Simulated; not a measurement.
B3LYP has the VWN-RPA correlation part, as in Gaussian. 

Z-matrix (Å, degrees):
```
Ge
O 1 1.7840
Ge 2 1.7775 1 116.94
O 3 1.7798 2 105.85 1 55.88
O 3 1.7798 2 105.82 1 -55.93
Ge 4 1.7804 3 116.50 2 -55.89
O 6 1.7757 4 105.72 3 55.77
O 6 1.7802 7 105.83 1 56.05
Ge 8 1.7801 6 116.40 7 -55.67
O 9 1.7759 8 105.82 6 55.69
H 3 1.5177 2 113.09 1 179.97
H 6 1.5179 7 113.29 1 -179.80
H 9 1.5179 10 113.29 1 179.74
C 1 1.9176 2 115.42 3 -179.93
H 14 1.1011 1 107.62 2 55.20
H 14 1.1018 15 107.21 1 115.11
C 14 1.5325 15 111.21 16 122.34
H 17 1.1017 14 109.87 15 62.08
H 17 1.1044 18 106.47 14 -117.86
C 17 1.4968 18 109.86 19 -118.44
C 20 1.3332 17 125.05 18 -4.32
H 21 1.0932 20 121.57 17 -179.65
H 21 1.0951 22 117.08 20 179.71
H 20 1.0982 21 119.04 22 -0.53
```
Charge 0, spin multiplicity 1.

Question: What is the computed dipole moment, LUMO, total energy, HOMO and HOMO–LUMO gap (B3LYP-D3(BJ)/def2-SVP // PBE0-D3(BJ)/def2-SVP run with an electronic-structure code)?

Answer: 
```
Item                   Value
-------------  -------------
dipole moment         1.18 D
LUMO                -0.38 eV
total energy   -242638.82 eV
HOMO                -7.32 eV
HOMO–LUMO gap        6.94 eV
```
